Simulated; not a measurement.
Results at the PBE0-D4/def2-TZVP geometry: HOMO–LUMO gap (PBE/def2-TZVPP) 4.66 eV; LUMO energy (PBE0/def2-TZVPP) -0.24 eV; HOMO–LUMO gap (PBE0/def2-TZVPP) 6.78 eV.

Each molecule was computed in one conformer, which needn't be the lowest.

(1) Which molecule gave them?
A. `C[SiH2][NH][SnH3]`
B. `[SiH3]C(Cl)[TeH]`
C. `N[SiH](F)OCF`
D. `FC1([SeH])C[SiH2]1`

Results:

(1) A. The others give `N[SiH](F)OCF`: 6.69, 0.84, 9.04; `[SiH3]C(Cl)[TeH]`: 3.36, -1.33, 5.22; `FC1([SeH])C[SiH2]1`: 4.29, -0.56, 6.24.

Wall time of a run on species here: PBE0-D4/def2-TZVP vibrational analysis, 3.4 min. It ran on 4 threads (processor not recorded). Development build of the program.
